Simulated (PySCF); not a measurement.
CH$_{3}$O (SMILES C[O]), doublet, geometry from GFN2-xTB.

The PySCF input:
```python
from pyscf import gto, scf, dft

mol = gto.Mole()
mol.atom = '''
    C    -0.541170    0.053534    0.000832
    O     0.761767   -0.095889   -0.019756
    H    -0.928677   -0.037737    1.042770
    H    -0.817061    1.110293   -0.225599
    H    -1.101380   -0.626646   -0.664113
'''
mol.basis = 'def2-tzvp'
mol.charge = 0
mol.spin = 1
mol.verbose = 4
mol.build()

mf = dft.UKS(mol)
mf.xc = 'b3lyp'
mf = mf.density_fit(auxbasis='def2-universal-jkfit')
mf.kernel()
```

**Question.** Estimate the HOMO energy (the highest occupied level over both spins) that PySCF with DF-B3LYP/def2-TZVP returns for this input.

**Answer.** -7.41 eV

**Question.** What is the nuclear repulsion energy at this geometry, whatever the functional and basis?

**Answer.** 35.1392 Eh

The HOMO energy belongs to the state on which the SCF converged, which isn't shown to be the lowest.
